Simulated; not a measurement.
Basis sets compared for Cu(PH3)(SeMe) (CH6CuPSe). Total charge 0; singlet. Geometry r2SCAN-D4/def2-SVP. The program on 4 threads of Intel Xeon Platinum 8259CL on a shared host; times are rough, and most runs start from earlier orbitals.

```
atom   x (Å)   y (Å)   z (Å)
 Cu1   0.702  -0.475  -0.173
  P2   1.275  -1.320   1.732
  H3   1.553  -0.481   2.847
  H4   2.462  -2.101   1.797
  H5   0.424  -2.233   2.417
 Se6   0.179   0.366  -2.187
  C7  -1.421   1.409  -1.666
  H8  -2.204   0.758  -1.254
  H9  -1.805   1.888  -2.577
 H10  -1.167   2.190  -0.937
```

Binding counts from free atoms (Cu doublet, P quartet, H doublet, Se triplet, C triplet) in the same basis, without a counterpoise term.

| level | functions | energy (Eh) | HOMO (eV) | LUMO (eV) | binding per atom (eV) | wall time |
| --- | --- | --- | --- | --- | --- | --- |
| PBE-D4/def2-SVP | 125 | -4423.6889 | -3.93 | -1.30 | 3.14 | 1.1 s |
| PBE0-D4/def2-SVP | 125 | -4423.8092 | -4.90 | -0.47 | 3.06 | 2.1 s |

Estimate the rows for PBE-D4/def2-TZVP, PBE0-D4/def2-TZVP (with forces).


| level | functions | energy (Eh) | HOMO (eV) | LUMO (eV) | binding per atom (eV) | wall time |
| --- | --- | --- | --- | --- | --- | --- |
| PBE-D4/def2-TZVP | 197 | -4424.4068 | -4.29 | -1.76 | 3.10 | 2.1 s |
| PBE0-D4/def2-TZVP (with forces) | 197 | -4424.5131 | -5.20 | -0.94 | 3.04 | 5.5 s |
